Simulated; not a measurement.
Input for the program: R-wB97M-V/def2-TZVPPD on H2O (SMILES O). The basis file is the Basis Set Exchange's JSON of that set.

Input:
```yaml
crystal:
  periodic: [false, false, false]
  atoms:
    - {symbol: O, position_ang: [0.00000000, -0.00000000, 0.38961711]}
    - {symbol: H, position_ang: [-0.00000000, 0.76498780, -0.19485856]}
    - {symbol: H, position_ang: [-0.00000000, -0.76498780, -0.19485856]}
basis:
  gaussian:
    orbitals: def2-TZVPPD.json
hamiltonian:
  xc: {name: wB97M-V}
scf: {lower_state_search: off}
```

**Question.** Give the final energy of this run.

**Answer.** -76.4364 hartree.
